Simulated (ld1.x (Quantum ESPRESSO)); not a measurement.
## Scattering properties, TM potential for Zr (Z = 40)

ld1.x (Quantum ESPRESSO) 7.5 input, shortened:

```
&input
   title='Zr', zed=40., rel=1, dft='PBE', iswitch=3,
   config='[Kr] 4d2 5s2 5p0'
 /
 &inputp
   pseudotype=2, tm=.true., lloc=-1, rcloc=1.45,
   nlcc=.true., rcore=1.05
 /
3
4S  1  0   2.00   0.00  1.50  1.50  0.0
4P  2  1   6.00   0.00  1.50  1.50  0.0
4D  3  2   2.00   0.00  1.85  1.85  0.0
 &test
   configts(1)='4s2 4p6 4d2 5s2 5p0'
 /
```

Occupied shells without a wave of their own: 5s. They enter only through the test configuration that unscreens the potential, and ld1.x also counts them in the model core charge.

The phase is arctan(r·u′/u) with u = r·R(r), unwrapped; energies in Ry, scanned from -6 to 5 Ry. A pole is an energy at which the radial function vanishes at the test radius. The pseudo phase is shifted by a multiple of π to meet the all-electron one at the reference energy, and phase errors are pseudo minus all-electron; the curves can meet again beyond the range given. Levels narrower than the energy grid can be missing from the lists of poles.

Problem. For each channel, where are the poles, and over which energies does the pseudopotential scatter like the atom?

Solution.

```csv
channel,radius (bohr),reference energy (Ry),"poles, all-electron","poles, pseudo",unbroken range about the reference energy with phases within 0.05 rad,phase error 1 Ry above the reference energy (rad)
s,2.00,-4.01,-3.39,"-3.40, 3.46",below 0.0,-0.002
p,2.00,-2.39,-1.40,-1.40,below 2.4,-0.001
d,2.00,-0.26,1.87,1.85,the whole range,-0.001
```

ld1.x takes every shell without a wave as core, so the model core holds the 5s electrons as well and exchange and correlation see them twice. This cancels in the reference configuration, but the file is broken for other ones, and its errors say nothing about a proper core correction.

Phases in the p channel:

```csv
E (Ry),all-electron,pseudo
-6.00,1.307,1.306
-5.74,1.295,1.294
-5.48,1.281,1.280
-5.22,1.264,1.263
-4.96,1.244,1.243
-4.70,1.219,1.218
-4.44,1.187,1.186
-4.18,1.143,1.142
-3.92,1.082,1.081
-3.66,0.987,0.985
-3.40,0.824,0.821
-3.14,0.500,0.497
-2.88,-0.135,-0.138
-2.62,-0.816,-0.816
-2.36,-1.180,-1.180
-2.10,-1.362,-1.362
-1.84,-1.467,-1.467
-1.58,-1.535,-1.536
-1.32,-1.584,-1.585
-1.06,-1.622,-1.624
-0.80,-1.653,-1.655
-0.54,-1.680,-1.683
-0.28,-1.705,-1.708
-0.02,-1.728,-1.732
0.24,-1.750,-1.755
0.50,-1.773,-1.779
0.76,-1.796,-1.804
1.02,-1.821,-1.831
1.28,-1.847,-1.861
1.54,-1.877,-1.895
1.80,-1.912,-1.936
2.06,-1.952,-1.984
2.32,-2.001,-2.046
2.58,-2.061,-2.125
2.84,-2.138,-2.232
3.10,-2.239,-2.381
3.36,-2.376,-2.595
3.62,-2.564,-2.892
3.88,-2.819,-3.254
4.14,-3.133,-3.606
4.40,-3.459,-3.881
4.66,-3.739,-4.076
4.92,-3.951,-4.212
```

The run behind this needed 3.7 s on one thread (processor not recorded).
